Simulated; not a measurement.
Problem. Charge is removed step by step from the 7s1/2 level of neutral darmstadtium, starting from [Rn] 5f14 6d9 7s1. Code: a radial shooting solver on a logarithmic mesh with Libxc functionals. Model: Dirac Kohn-Sham, LDA (Slater exchange, Perdew-Wang correlation), spin-unpolarised, spherical densities, finite nucleus; open shells fill j = l - 1/2 first; Fermi nuclear charge, rms radius 6.05 fm (estimated from 0.836 A^(1/3) + 0.57 fm). At the starting occupation the eigenvalue is -8.246 eV. Estimate the energy to remove one whole electron from this level, the eigenvalue at the end, and how far E(n) bends from a straight line.

Solution. Delta-SCF 12.044 eV; final eigenvalue -15.973 eV; the deviation from the straight line is -0.967 eV at 0.5 electron removed, the largest on the grid computed. Slater's transition state (half an electron removed) gives 12.012 eV. Integrating minus the eigenvalue over the occupation (Janak's theorem) gives 12.044 eV. The mean slope of the eigenvalue, de/dn, is 7.73 eV per electron.

Run times: 9 timed runs behind this needed 0.19 to 0.2 s of wall time each (median 0.2 s), on one thread (processor not recorded).
